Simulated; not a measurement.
Values are calculated unless marked as measured or tabulated.
Species: Pa2+. Configuration: [Rn] 6d1 7p2 (not the ground configuration). Level of theory: scalar-relativistic Kohn-Sham, PBEsol, spin-unpolarised, spherical densities, finite nucleus; Fermi nuclear charge, rms radius 5.6995 fm (a radial shooting solver on a logarithmic mesh with Libxc functionals).

Normalised radial functions P(r) = r R(r), r in bohr:

| r | 5p | 6s | 6d |
|---|---|---|---|
| 0.0006479 | 0.0025 | 0.0495 | 0.0000 |
| 0.0007603 | 0.0033 | 0.0552 | 0.0000 |
| 0.0008922 | 0.0042 | 0.0613 | 0.0000 |
| 0.001047 | 0.0054 | 0.0679 | 0.0000 |
| 0.001219 | 0.0069 | 0.0746 | 0.0000 |
| 0.00143 | 0.0090 | 0.0821 | 0.0000 |
| 0.001679 | 0.0116 | 0.0899 | 0.0000 |
| 0.00197 | 0.0149 | 0.0979 | 0.0001 |
| 0.002312 | 0.0192 | 0.1059 | 0.0001 |
| 0.002713 | 0.0247 | 0.1136 | 0.0001 |
| 0.003183 | 0.0317 | 0.1207 | 0.0002 |
| 0.003736 | 0.0407 | 0.1266 | 0.0003 |
| 0.004384 | 0.0519 | 0.1308 | 0.0004 |
| 0.005104 | 0.0652 | 0.1326 | 0.0006 |
| 0.005989 | 0.0826 | 0.1312 | 0.0010 |
| 0.007029 | 0.1039 | 0.1255 | 0.0015 |
| 0.008248 | 0.1297 | 0.1145 | 0.0022 |
| 0.009679 | 0.1603 | 0.0971 | 0.0034 |
| 0.01136 | 0.1958 | 0.0726 | 0.0050 |
| 0.01333 | 0.2356 | 0.0404 | 0.0074 |
| 0.01564 | 0.2784 | 0.0010 | 0.0109 |
| 0.01836 | 0.3214 | -0.0443 | 0.0159 |
| 0.02137 | 0.3587 | -0.0901 | 0.0225 |
| 0.02508 | 0.3882 | -0.1367 | 0.0319 |
| 0.02943 | 0.3997 | -0.1751 | 0.0444 |
| 0.03454 | 0.3836 | -0.1971 | 0.0605 |
| 0.04053 | 0.3303 | -0.1940 | 0.0802 |
| 0.04756 | 0.2324 | -0.1586 | 0.1030 |
| 0.05581 | 0.0885 | -0.0883 | 0.1273 |
| 0.06549 | -0.0921 | 0.0117 | 0.1499 |
| 0.07686 | -0.2859 | 0.1252 | 0.1659 |
| 0.08948 | -0.4472 | 0.2211 | 0.1690 |
| 0.105 | -0.5457 | 0.2775 | 0.1531 |
| 0.1232 | -0.5238 | 0.2580 | 0.1119 |
| 0.1446 | -0.3535 | 0.1491 | 0.0442 |
| 0.1697 | -0.0484 | -0.0314 | -0.0437 |
| 0.1991 | 0.3234 | -0.2300 | -0.1363 |
| 0.2337 | 0.6472 | -0.3685 | -0.2099 |
| 0.2742 | 0.7949 | -0.3736 | -0.2386 |
| 0.3218 | 0.6775 | -0.2153 | -0.2029 |
| 0.3746 | 0.3160 | 0.0512 | -0.1064 |
| 0.4396 | -0.2373 | 0.3540 | 0.0438 |
| 0.5159 | -0.8072 | 0.5488 | 0.2061 |
| 0.6055 | -1.2240 | 0.5319 | 0.3312 |
| 0.7105 | -1.3805 | 0.2795 | 0.3736 |
| 0.8338 | -1.2721 | -0.1349 | 0.3079 |
| 0.9785 | -0.9867 | -0.5716 | 0.1390 |
| 1.148 | -0.6500 | -0.8905 | -0.0987 |
| 1.347 | -0.3630 | -1.0104 | -0.3532 |
| 1.569 | -0.1776 | -0.9400 | -0.5605 |
| 1.841 | -0.0695 | -0.7349 | -0.7002 |
| 2.16 | -0.0219 | -0.4865 | -0.7385 |
| 2.535 | -0.0054 | -0.2718 | -0.6819 |
| 2.975 | -0.0010 | -0.1272 | -0.5612 |
| 3.491 | -0.0001 | -0.0492 | -0.4143 |
| 4.097 | 0.0000 | -0.0154 | -0.2713 |
| 4.808 | 0.0000 | -0.0037 | -0.1539 |
| 5.642 | 0.0000 | -0.0007 | -0.0735 |
| 6.568 | 0.0000 | -0.0001 | -0.0306 |
| 7.708 | 0.0000 | 0.0000 | -0.0099 |
| 9.045 | 0.0000 | 0.0000 | -0.0025 |
| 10.61 | 0.0000 | 0.0000 | -0.0005 |
| 12.46 | 0.0000 | 0.0000 | -0.0001 |

5p: eigenvalue -225.83 eV, 3 radial nodes at r = 0.0606, 0.173, 0.412 bohr, <r> = 0.766 bohr, 90 % of the charge inside 1.09 bohr. 6s: eigenvalue -70.412 eV, 5 radial nodes at r = 0.0157, 0.0644, 0.165, 0.365, 0.794 bohr, <r> = 1.46 bohr, 90 % of the charge inside 2.07 bohr. 6d: eigenvalue -20.462 eV, 3 radial nodes at r = 0.157, 0.421, 1.08 bohr, <r> = 2.45 bohr, 90 % of the charge inside 3.59 bohr.

Run time: the run behind this took 0.24 s of wall time on one thread (processor not recorded).
